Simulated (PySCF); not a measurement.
PySCF input:

```python
from pyscf import gto, scf, dft

mol = gto.M(
    atom='''
    Ge   -0.00117794   -0.00066181    0.04572453
    H    -0.00593603   -1.32670919   -0.75158690
    H     0.04363002    1.34788725   -0.71159804
    ''',
    basis='def2-tzvpd',
    charge=-1,
    spin=1,
    verbose=4,
)

mf = dft.UKS(mol, xc='m062x').density_fit(auxbasis='def2-universal-jkfit')
mf.grids.level = 4
mf.conv_tol = 1e-9
mf.max_cycle = 100
mf.max_memory = 1500
mf.kernel()
if not mf.converged:
    mf = mf.newton()
    mf.kernel(mf.make_rdm1())
for _ in range(2):
    mo, _, stable, _ = mf.stability(return_status=True)
    if stable:
        break
    mf.kernel(mf.make_rdm1(mo, mf.mo_occ))
mf.analyze()
```

Task: Which total energy does the run end on?

Result: -2078.15702 Eh (M06-2X/def2-TZVPD).

This state (charge -1, doublet) is run at the relaxed geometry of the species with charge 0 and multiplicity 3.
